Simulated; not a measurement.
Al, 13 electrons, occupied as [Ne] 3s1 3p1 4p1 (not the ground configuration). Method: non-relativistic Kohn-Sham, SCAN, spin-unpolarised, spherical densities, point nucleus; meta-GGA in the generalised Kohn-Sham scheme; computed with a radial shooting solver on a logarithmic mesh with Libxc functionals.

Unscreened Slater integrals over Kohn-Sham orbitals (hartree).

integral,value
"F0(4p,4p)",0.092968
"F2(4p,4p)",0.051187
"F0(4p,3p)",0.11865
"F2(4p,3p)",0.022475
"G0(4p,3p)",0.0057175
"G2(4p,3p)",0.0067464
"F0(4p,3s)",0.12043
"G1(4p,3s)",0.0086966
"F0(4p,2p)",0.12677
"F2(4p,2p)",0.0048412
"G0(4p,2p)",0.0018289
"G2(4p,2p)",0.0017665
"F0(3p,3p)",0.30986
"F2(3p,3p)",0.15823
"F0(3p,3s)",0.33797
"G1(3p,3s)",0.22076
"F0(3p,2p)",0.42090
"F2(3p,2p)",0.057177
"G0(3p,2p)",0.022837
"G2(3p,2p)",0.021603
"F0(3s,3s)",0.37583
"F0(3s,2p)",0.49793
"G1(3s,2p)",0.030741
"F0(2p,2p)",1.5345
"F2(2p,2p)",0.70025

Derived for the open shells (J is the average intra-shell exchange parameter used in DFT+U). 3p: J = F2/5 = 0.03165 hartree. 4p: J = F2/5 = 0.01024 hartree.

Timing: the calculation behind this took 0.08 s on one thread (processor not recorded).
